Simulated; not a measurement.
**Molecular dynamics of CH10O2Si**

Input:

```yaml
crystal:
  periodic: [false, false, false]
  atoms:
    - { symbol: Si, position_ang: [-0.6674, 0.4023, -0.9444] }
    - { symbol: C, position_ang: [0.9436, -1.0258, -0.6328] }
    - { symbol: H, position_ang: [-1.4062, 0.7302, -2.1824] }
    - { symbol: H, position_ang: [-1.6253, -0.6286, -0.4469] }
    - { symbol: H, position_ang: [0.3916, 1.45, -1.1131] }
    - { symbol: H, position_ang: [-0.3678, 0.7285, 1.4818] }
    - { symbol: O, position_ang: [-1.2202, 1.3775, 0.7906] }
    - { symbol: H, position_ang: [0.6888, -0.4825, 0.6304] }
    - { symbol: O, position_ang: [0.5366, -0.0968, 1.8388] }
    - { symbol: H, position_ang: [1.9923, -0.7397, -0.5431] }
    - { symbol: H, position_ang: [0.7934, -2.0322, -0.2348] }
    - { symbol: H, position_ang: [0.8192, -1.172, -1.7063] }
    - { symbol: H, position_ang: [-0.9373, 2.2888, 0.7811] }
    - { symbol: H, position_ang: [0.0587, -0.7997, 2.281] }
magnetization:
  spin_polarized: true
basis:
  gaussian: { orbitals: STO-3G }
hamiltonian:
  xc: pbe0
md:
  timestep: 0.5
  n_steps: 150
  ensemble: nve
  temperature: 300.0
  initial_velocities: maxwell_boltzmann
  seed: 587810
```

Launched with:

```bash
$ dft run input.yaml --threads 1 --pin off --max-ram 2048MiB --backend cpu --events-out ev --progress --plain --runs-dir out
```

It starts from a rough guess of a transition structure, not a stationary point.

Output, in part (one step line in 6, the closing report, with atoms numbered from 0):

```
md step     0: t =     0.00 fs  T =   300.0 K  F+E_penalty+E_count = -12997.12686963 eV  E_kin = 0.465336 eV  conserved = -12996.66153364 eV  (25 SCF iters)
md step     6: t =     3.00 fs  T =   494.9 K  F+E_penalty+E_count = -12997.43372631 eV  E_kin = 0.767673 eV  conserved = -12996.66605347 eV  (28 SCF iters)
md step    12: t =     6.00 fs  T =   545.0 K  F+E_penalty+E_count = -12997.51128941 eV  E_kin = 0.845394 eV  conserved = -12996.66589573 eV  (27 SCF iters)
md step    18: t =     9.00 fs  T =   686.2 K  F+E_penalty+E_count = -12997.72988205 eV  E_kin = 1.064376 eV  conserved = -12996.66550586 eV  (24 SCF iters)
md step    24: t =    12.00 fs  T =   689.9 K  F+E_penalty+E_count = -12997.73484372 eV  E_kin = 1.070132 eV  conserved = -12996.66471197 eV  (28 SCF iters)
md step    30: t =    15.00 fs  T =   817.1 K  F+E_penalty+E_count = -12997.93791419 eV  E_kin = 1.267358 eV  conserved = -12996.67055641 eV  (26 SCF iters)
md step    36: t =    18.00 fs  T =   904.2 K  F+E_penalty+E_count = -12998.07266041 eV  E_kin = 1.402554 eV  conserved = -12996.67010665 eV  (26 SCF iters)
md step    42: t =    21.00 fs  T =   994.1 K  F+E_penalty+E_count = -12998.21021033 eV  E_kin = 1.541891 eV  conserved = -12996.66831912 eV  (27 SCF iters)
md step    48: t =    24.00 fs  T =   952.9 K  F+E_penalty+E_count = -12998.14746678 eV  E_kin = 1.478079 eV  conserved = -12996.66938769 eV  (26 SCF iters)
md step    54: t =    27.00 fs  T =  1056.1 K  F+E_penalty+E_count = -12998.31439110 eV  E_kin = 1.638167 eV  conserved = -12996.67622437 eV  (26 SCF iters)
md step    60: t =    30.00 fs  T =   924.8 K  F+E_penalty+E_count = -12998.10351891 eV  E_kin = 1.434536 eV  conserved = -12996.66898318 eV  (28 SCF iters)
md step    66: t =    33.00 fs  T =   944.6 K  F+E_penalty+E_count = -12998.13505065 eV  E_kin = 1.465122 eV  conserved = -12996.66992867 eV  (26 SCF iters)
md step    72: t =    36.00 fs  T =  1133.5 K  F+E_penalty+E_count = -12998.43259380 eV  E_kin = 1.758133 eV  conserved = -12996.67446057 eV  (26 SCF iters)
md step    78: t =    39.00 fs  T =   922.1 K  F+E_penalty+E_count = -12998.08872186 eV  E_kin = 1.430299 eV  conserved = -12996.65842316 eV  (27 SCF iters)
md step    84: t =    42.00 fs  T =  1252.5 K  F+E_penalty+E_count = -12998.61538434 eV  E_kin = 1.942824 eV  conserved = -12996.67255990 eV  (26 SCF iters)
md step    90: t =    45.00 fs  T =  1188.7 K  F+E_penalty+E_count = -12998.51556337 eV  E_kin = 1.843803 eV  conserved = -12996.67176048 eV  (26 SCF iters)
md step    96: t =    48.00 fs  T =  1015.9 K  F+E_penalty+E_count = -12998.23977080 eV  E_kin = 1.575813 eV  conserved = -12996.66395731 eV  (26 SCF iters)
md step   102: t =    51.00 fs  T =  1148.3 K  F+E_penalty+E_count = -12998.45518416 eV  E_kin = 1.781083 eV  conserved = -12996.67410089 eV  (26 SCF iters)
md step   108: t =    54.00 fs  T =   873.5 K  F+E_penalty+E_count = -12998.02544840 eV  E_kin = 1.354939 eV  conserved = -12996.67050947 eV  (27 SCF iters)
md step   114: t =    57.00 fs  T =   971.6 K  F+E_penalty+E_count = -12998.17667375 eV  E_kin = 1.507093 eV  conserved = -12996.66958064 eV  (27 SCF iters)
md step   120: t =    60.00 fs  T =  1023.1 K  F+E_penalty+E_count = -12998.25712012 eV  E_kin = 1.586931 eV  conserved = -12996.67018905 eV  (26 SCF iters)
md step   126: t =    63.00 fs  T =  1172.9 K  F+E_penalty+E_count = -12998.49004051 eV  E_kin = 1.819231 eV  conserved = -12996.67080930 eV  (27 SCF iters)
md step   132: t =    66.00 fs  T =  1422.6 K  F+E_penalty+E_count = -12998.87399039 eV  E_kin = 2.206679 eV  conserved = -12996.66731164 eV  (25 SCF iters)
md step   138: t =    69.00 fs  T =  1441.8 K  F+E_penalty+E_count = -12998.90031072 eV  E_kin = 2.236352 eV  conserved = -12996.66395843 eV  (24 SCF iters)
md step   144: t =    72.00 fs  T =  1391.1 K  F+E_penalty+E_count = -12998.82991450 eV  E_kin = 2.157758 eV  conserved = -12996.67215668 eV  (26 SCF iters)
md step   150: t =    75.00 fs  T =  1083.0 K  F+E_penalty+E_count = -12998.34375043 eV  E_kin = 1.679809 eV  conserved = -12996.66394182 eV  (23 SCF iters)
Total energy: -12998.34376940 eV, -477.6803229315 hartree
Atom 0 at    -0.544168     0.247604    -1.433287 Å, force    -3.667908     4.729328     0.514015 eV/Å
Atom 1 at     0.582808    -0.994186    -1.131594 Å, force     2.659603    -4.327070    -0.141524 eV/Å
Atom 2 at    -0.661745     0.405709    -2.850304 Å, force    -0.322020    -0.194412    -0.382191 eV/Å
Atom 3 at    -1.822081    -0.016580    -0.781137 Å, force     0.230875     0.022312    -0.593988 eV/Å
Atom 4 at     0.002124     1.492872    -1.014015 Å, force     0.003251     0.607954     0.179326 eV/Å
Atom 5 at    -0.587197     0.860278     1.886951 Å, force    -1.633996     1.125234    -1.693850 eV/Å
Atom 6 at    -1.296696     1.354900     1.186543 Å, force     3.224158     1.743533     2.593892 eV/Å
Atom 7 at     1.536659     0.611635     2.477199 Å, force    -1.541180    -0.959444     0.163280 eV/Å
Atom 8 at     0.643200     0.062259     2.643441 Å, force     1.566538    -1.572672    -3.286221 eV/Å
Atom 9 at     1.621806    -0.724384    -0.951445 Å, force     0.221605     0.299185    -1.109224 eV/Å
Atom 10 at     0.428266    -1.699952    -0.326606 Å, force    -0.925382    -0.311434     0.198479 eV/Å
Atom 11 at     0.368022    -1.502838    -2.101553 Å, force     1.824967    -0.895765     0.992214 eV/Å
Atom 12 at    -0.860225     2.362162     1.306511 Å, force    -1.366872    -2.858798    -0.401645 eV/Å
Atom 13 at     0.769540    -0.678543     1.811282 Å, force    -0.273639     2.592049     2.967436 eV/Å
Dipole moment:     0.623190    -0.150341     0.079501 e Å
```

All steps were run. The conserved energy stayed within 1.3 meV per atom of its start (net change -0.17 meV per atom), so the integration is sound. The system heated up, since it started high on the potential surface and ran downhill. A run of 0.075 ps of so small a system gives no equilibrium averages. The orbitals stay closed-shell, which can raise the energy where a bond breaks towards radicals; this wasn't checked here. Limits of this set-up: minimal basis.

The step under study would form Si1–O7, H6–O9, C2–H8 and break Si1–C2, H6–O7, H8–O9. These pairs go: Si1–O7 2.07 → 2.94 Å, H6–O9 1.28 → 1.65 Å, C2–H8 1.40 → 4.06 Å, Si1–C2 2.18 → 1.70 Å, H6–O7 1.27 → 1.11 Å, H8–O9 1.28 → 1.06 Å. In the last frame they stand as before the step (other bonds may differ from the relaxed reactants and products). These pairs come and go: their bonding changes 9 times, last at 46 of 75 fs, so the outcome isn't settled. It ends as CH6Si + H2O + H2O. Pairs count as bonded within 1.25 times the sum of covalent radii (0.12 Å more for H–H).

Last frame:

```xyz
14
Properties=species:S:1:pos:R:3
Si -0.544 0.248 -1.433
C 0.583 -0.994 -1.132
H -0.662 0.406 -2.850
H -1.822 -0.017 -0.781
H 0.002 1.493 -1.014
H -0.587 0.860 1.887
O -1.297 1.355 1.187
H 1.537 0.612 2.477
O 0.643 0.062 2.643
H 1.622 -0.724 -0.951
H 0.428 -1.700 -0.327
H 0.368 -1.503 -2.102
H -0.860 2.362 1.306
H 0.769 -0.678 1.811
```

Run time: 20 min on 1 thread of Intel(R) Xeon(R) Processor @ 2.50GHz (Skylake/Cascade Lake), with other jobs on the host, peak memory 0.14 GiB.
